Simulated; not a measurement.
Start from `[Cu][c]1ccccc1` and change one atom or group to get `O=Nc1ccccc1`.

PBE0-D4/def2-TZVP geometries, multiplicity 1. Each molecule was computed in one conformer, which needn't be the lowest.

Scalar relativity is left out up to krypton.

| property | `[Cu][c]1ccccc1` |
| --- | --- |
| LUMO energy (B3LYP/def2-TZVPP) / eV | -2.33 |
| ideal-gas entropy at 298 K and 1 bar (rigid rotor, harmonic PBE0-D4/def2-TZVP) / J/(mol·K) | 329 |
| HOMO energy (B3LYP/def2-TZVPP) / eV | -6.29 |
| HOMO–LUMO gap (PBE/def2-TZVPP) / eV | 2.42 |
| HOMO energy (PBE/def2-TZVPP) / eV | -5.29 |
| HOMO–LUMO gap (B3LYP/def2-TZVPP) / eV | 3.96 |

(1) Give the same properties after the change, and the shifts. (Best estimate.)

## Answers

(1) The program gave:
```json
{"property": "LUMO energy (B3LYP/def2-TZVPP) / eV", "`O=Nc1ccccc1`": "-2.97", "shift": "-0.64"}
{"property": "ideal-gas entropy at 298 K and 1 bar (rigid rotor, harmonic PBE0-D4/def2-TZVP) / J/(mol·K)", "`O=Nc1ccccc1`": "331", "shift": "2"}
{"property": "HOMO energy (B3LYP/def2-TZVPP) / eV", "`O=Nc1ccccc1`": "-6.24", "shift": "0.05"}
{"property": "HOMO–LUMO gap (PBE/def2-TZVPP) / eV", "`O=Nc1ccccc1`": "1.01", "shift": "-1.41"}
{"property": "HOMO energy (PBE/def2-TZVPP) / eV", "`O=Nc1ccccc1`": "-4.75", "shift": "0.54"}
{"property": "HOMO–LUMO gap (B3LYP/def2-TZVPP) / eV", "`O=Nc1ccccc1`": "3.27", "shift": "-0.69"}
```

With PBE0 the HOMO falls by 0.10 eV and the LUMO falls by 0.76 eV, so the gap narrows by about 0.66 eV. PBE moves the HOMO by 0.54 eV and ωB97M-V by -0.38 eV. The zero-point energy changes by 21.2 kJ/mol with +3 modes.

B3LYP here is the variant with VWN-RPA as its local correlation; programs differ in this.

Wall-clock times of runs on species here (12 to 13 atoms): PBE0-D4/def2-TZVPP single point (2 runs), 4.4 to 11 s each; B97M-V/def2-TZVPP single point (2 runs), 6 to 16 s each; wB97M-V/def2-TZVPP single point (2 runs), 8.5 to 19 s each; PBE0-D4/def2-TZVP relaxation (2 runs), 13 to 50 s each; PBE0-D4/def2-TZVP vibrational analysis (2 runs), 2.9 to 3.6 min each. They ran on one NVIDIA H100 GPU, with 2 threads of AMD EPYC 7R13. The hosts and some GPUs were shared, and the program was a development build.
